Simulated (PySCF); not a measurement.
**Finite-field polarisability of Si (silicon, neutral)**

[Ne] 3s2 3p2, high-spin 3P determinant. All numbers are calculated (PySCF 2.14, the spin-free X2C one-electron Hamiltonian (Gaussian nucleus), in dyall-ae3z). Frozen: [Ne]. Energy changes in a uniform field (μhartree):

```json
{"axis": "x", "F (au)": "0.0028", "HF": "-103.504", "MP2": "-99.146", "CCSD": "-98.842", "CCSD(T)": "-98.690"}
{"axis": "x", "F (au)": "0.0056", "HF": "-414.029", "MP2": "-396.595", "CCSD": "-395.359", "CCSD(T)": "-394.751"}
{"axis": "y", "F (au)": "0.0025", "HF": "-99.439", "MP2": "-95.798", "CCSD": "-94.944", "CCSD(T)": "-94.733"}
{"axis": "y", "F (au)": "0.005", "HF": "-397.826", "MP2": "-383.253", "CCSD": "-379.845", "CCSD(T)": "-379.002"}
```

By symmetry the remaining axis equals y.

Derive α along x at CCSD(T) from the two fields.

With ΔE = −αF²/2 − γF⁴/24, α = −(16 ΔE(F) − ΔE(2F))/(6F²) = 25.18 bohr³.

And the mean polarisability at each level?

The components xx, yy, zz at CCSD(T) are 25.18, 30.31, 30.31, the third axis being equal by symmetry to one of the two computed. Means: HF 30.01, MP2 28.87, CCSD 28.66, CCSD(T) 28.60 bohr³. Reference: 37.3 ± 0.7 bohr³ (recommended; Schwerdtfeger and Nagle, table of static dipole polarizabilities (2023 update)).

CCSD(T) lies more than 5 % below the reference, which points to too few diffuse and polarisation functions.

The basis has no added diffuse functions, which lowers α.
